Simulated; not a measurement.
Isolated molecules relaxed with PBE0-D4/def2-TZVP; ΔE leaves out vibrations. CCSD(T)/CBS is the MP2 limit (def2-TZVPP, def2-QZVPP) plus CCSD(T) − MP2 in def2-TZVPP, frozen cores. This one scheme is used for every species. One conformer a species, not always the lowest.

Consider the ligand exchange at a B–C bond: `BCB(C)C` + `BNC` → `BN(B)C` + `CB(C)C`.

`BCB(C)C`:

```xyz
15

B    -1.605    0.442   -1.255
C    -1.147    0.658    0.202
B     0.273   -0.039    0.315
C     0.405   -1.378    1.115
C     1.527    0.598   -0.374
H    -1.157    1.115   -2.140
H    -2.370   -0.436   -1.541
H    -1.840    0.250    0.940
H    -0.957    1.726    0.364
H     0.465   -1.105    2.180
H     1.306   -1.954    0.889
H    -0.474   -2.023    1.027
H     1.404    1.630   -0.705
H     2.423    0.521    0.250
H     1.747   -0.005   -1.267
```

`BNC`:

Z-matrix (Å, degrees):
```
C
N 1 1.444
H 1 1.090 2 109.0
H 1 1.094 2 111.6 3 119.5
H 1 1.094 2 111.6 3 -119.5
B 2 1.383 1 126.9 3 0.1
H 2 1.008 1 113.9 3 -179.9
H 6 1.197 2 118.8 1 180.0
H 6 1.199 2 118.9 1 -0.0
```

`BN(B)C`:

Z-matrix (Å, degrees):
```
C
N 1 1.464
H 1 1.089 2 110.1
H 1 1.092 2 110.7 3 120.2
H 1 1.092 2 110.7 3 -120.1
B 2 1.420 1 118.9 3 -179.7
B 2 1.418 1 120.4 3 0.3
H 6 1.198 2 119.1 1 0.0
H 6 1.192 2 119.1 1 -180.0
H 7 1.198 2 119.3 1 -0.0
H 7 1.193 2 118.9 1 180.0
```

`CB(C)C`:

```xyz
13

C     0.899   -0.754    1.044
B    -0.002   -0.027   -0.015
C    -1.490    0.314    0.340
C     0.587    0.404   -1.403
H     1.765   -1.277    0.631
H     0.340   -1.433    1.694
H     1.293    0.029    1.710
H    -1.877    1.204   -0.164
H    -1.700    0.379    1.410
H    -2.090   -0.528   -0.040
H     1.366   -0.261   -1.786
H     1.075    1.378   -1.242
H    -0.166    0.569   -2.178
```

```
  species  SCS-MP2/def2-TZVPP energy (Eh)
`BCB(C)C`                      -169.60669
    `BNC`                      -121.07424
 `BN(B)C`                      -146.46159
 `CB(C)C`                      -144.25052
```

Task: Work out ΔE.

Result: ΔE = (-146.46159) + (-144.25052) − (-169.60669) − (-121.07424) = -0.03118 Eh = -81.9 kJ/mol. CCSD(T)/CBS gives -78.3 kJ/mol.

Largest T1 diagnostic among the species: 0.012.

From PBE to PBE0 (25 % exact exchange), in def2-TZVPP and without D4, ΔE moves by −3.9 kJ/mol. In def2-TZVPP, CCSD(T) changes the Hartree–Fock value by +9.8 kJ/mol (the triples alone add +1.0 kJ/mol) and MP2 changes it by +8.2 kJ/mol.

Wall-clock times of runs on species here (9 to 15 atoms): PBE0-D4/def2-TZVPP single point (4 runs), 0.85 to 3.4 s each on 2 to 4 threads; MP2/def2-QZVPP single point (3 runs), 4.6 to 35 s each on 4 threads; CCSD(T)/def2-TZVPP single point (4 runs), 5.5 s to 15 min each on 2 to 4 threads, plus one NVIDIA H100 GPU for one of the runs; PBE0-D4/def2-TZVP relaxation (4 runs), 4.7 s to 1.7 min each on 2 to 4 threads; CCSD(T)/def2-QZVPP single point, 36 s on one NVIDIA H100 GPU, with 2 threads; PBE0-D4/def2-TZVP vibrational analysis (3 runs), 28 s to 1.9 min each on 2 to 4 threads. They ran on various AMD EPYC, Arm Neoverse and Intel Xeon processors. The hosts and some GPUs were shared, and the program was a development build.
